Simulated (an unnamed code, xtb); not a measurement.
Final energies of GeH(CH3)3, multiplicity 1 in kcal/mol relative to the start "seesaw, trans C/C", each level at its own relaxed geometry (xtb for GFN2-xTB, else the unnamed code in def2-TZVP; the unnamed code runs restricted). A star marks a level that ends at another structure (bonds, symmetry or shape) than PBE-D3(BJ). An optimiser finds the nearest stationary point, so a lower structure may exist.

The structure taken as zero, at PBE-D3(BJ)/def2-TZVP:

```xyz
14

Ge    -0.0812     0.5170     0.0024
C     -0.9453    -0.2784     1.5860
H     -2.0265    -0.0872     1.5740
H     -0.7839    -1.3652     1.5979
H     -0.5271     0.1458     2.5085
C     -0.8570    -0.2495    -1.6400
H     -0.3853     0.1870    -2.5303
H     -0.6994    -1.3367    -1.6599
H     -1.9364    -0.0532    -1.6863
C      1.8585     0.1688     0.0523
H      2.3047     0.5947     0.9608
H      2.0479    -0.9135     0.0456
H      2.3540     0.6143    -0.8205
H     -0.3229     2.0560     0.0096
```
Charge 0, spin multiplicity 1.

| start | ends at PBE-D3(BJ) as | GFN2-xTB | PBE-D3(BJ) |
|---|---|---|---|
| square pyramidal with the centre at the apex | same bonds, tetrahedral (C3v); against the zero: nearly the same geometry | 1.6* | 0.0 |
| seesaw, trans C/C | same bonds, tetrahedral (C3v) | 0.0 | 0.0 |

* square pyramidal with the centre at the apex, GFN2-xTB: complex of C2H6Ge + CH4 (closest contact H···H 3.0 Å), C.[CH3][Ge][CH3] (C1).
